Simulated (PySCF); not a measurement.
Values are calculated unless marked as measured or tabulated.
**SiGeH5NClO**

SiGeH5NClO is a small molecule (built as: Ge site whose three back bonds go to SiH3, Cl, NH2; end group O), neutral, doublet. The structure, one conformer, was relaxed in the gas phase by PBE0-D3(BJ)/def2-SVP. No frequency run checks that it is a minimum.

SMILES: [NH2][Ge]([O])([SiH3])[Cl]

```xyz
10

Ge   -0.506    0.474   -0.081
Si    1.789   -0.184   -0.051
Cl   -0.798    1.928    1.505
N    -1.764   -0.807    0.216
O    -0.715    1.207   -1.693
H     2.628    1.023   -0.291
H     2.052   -0.749    1.304
H     2.029   -1.217   -1.100
H    -2.515   -0.496    0.828
H    -2.157   -1.204   -0.634
```
Atom numbers follow the order of the file, from 1.

EPR values by unrestricted B3LYP, IGLO-III on Cl N O Si, def2-TZVP-core on Ge, pcH-1 on H (-core: s and p functions uncontracted, three tight s functions added).

**Question.** Predict g and the largest hyperfine couplings. Where does the spin sit?

**Answer.** g = 2.0026, 2.0171, 2.0358. The spin sits on O5 (93 %, bonded to 1 Ge) by Mulliken populations.
| atom | isotope | isotropic (MHz) | dipolar, principal values (MHz) |
| --- | --- | --- | --- |
| O5 | 17O | -41.1 | -254.4, 126.4, 128.0 |
| Si2 | 29Si | -35.9 | -15.8, 7.5, 8.3 |
| H7 | 1H | 26.8 | -1.6, -0.4, 2.0 |
| Ge1 | 73Ge | 15.7 | -1.8, 0.2, 1.5 |
| H10 | 1H | -2.2 | -4.2, -0.6, 4.8 |
| N4 | 14N | 2.8 | -1.8, -1.8, 3.6 |

**Question.** How do the isotropic couplings move with BHandHLYP?

**Answer.** O5 -41.1 to -62.7 MHz, Si2 -35.9 to -29.2 MHz, H7 26.8 to 18.2 MHz, Ge1 15.7 to 18.4 MHz.

Hyperfine couplings lack scalar relativity, which matters from Cu on.

The 2 runs behind this took 8.1 min in all, one thread each of Arm Neoverse V1 on a shared host, launched as `OMP_NUM_THREADS=1 python cluster_run.py task.json out`.
